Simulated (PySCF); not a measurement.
## Highest orbital energy against ionisation energy along the 6p block

Calculated with PySCF 2.14, no spin-orbit coupling. Each cell gives −ε(HOMO) / ΔSCF in eV; NIST values include spin-orbit coupling, (s) semi-empirical, (t) theoretical.

| species | UHF | LDA | PBE | PBE0 | r2SCAN | NIST (lowest levels) |
| --- | --- | --- | --- | --- | --- | --- |
| Tl+ (x2c-TZVPPall, spin-free X2C) | 18.759 / 18.396 | 16.689 / 21.010 | 16.316 / 20.562 | 17.167 / 20.231 | 16.537 / 20.408 | 20.428 |
| Pb+ (x2c-TZVPPall, spin-free X2C) | 13.497 / 13.237 | 10.351 / 13.957 | 10.247 / 13.754 | 11.213 / 13.781 | 10.545 / 13.841 | 15.032 |
| Bi+ (x2c-TZVPPall, spin-free X2C) | 15.714 / 15.354 | 12.154 / 16.034 | 12.042 / 15.819 | 13.128 / 15.878 | 12.404 / 15.955 | 16.703 |
| Po+ (x2c-TZVPPall, spin-free X2C) | 17.959 / 17.520 | 13.949 / 18.093 | 13.849 / 17.885 | 15.059 / 17.989 | 14.288 / 18.108 | 19.3 ± 1.7 (s) |
| At+ (x2c-TZVPPall, spin-free X2C) | 17.320 / 16.673 | 13.990 / 18.106 | 13.778 / 17.760 | 14.911 / 17.761 | 14.026 / 17.700 | 17.88 ± 0.02 (s) |
| Rn+ (x2c-TZVPPall, spin-free X2C) | 19.587 / 18.863 | 15.819 / 20.189 | 15.613 / 19.840 | 16.865 / 19.884 | 15.914 / 19.829 | 18.99 ± 0.06 (t) |

**Question.** How far is −ε(HOMO) from ΔSCF on average for each method, and why?

**Answer.** UHF 0.47 eV; LDA -4.07 eV; PBE -3.96 eV; PBE0 -2.86 eV; r2SCAN -3.69 eV. Hartree-Fock orbital energies lack relaxation and so exceed the ΔSCF value; semilocal functionals have convex E(N) from self-interaction, so their HOMO lies far too high; exact exchange moves hybrids part of the way back.
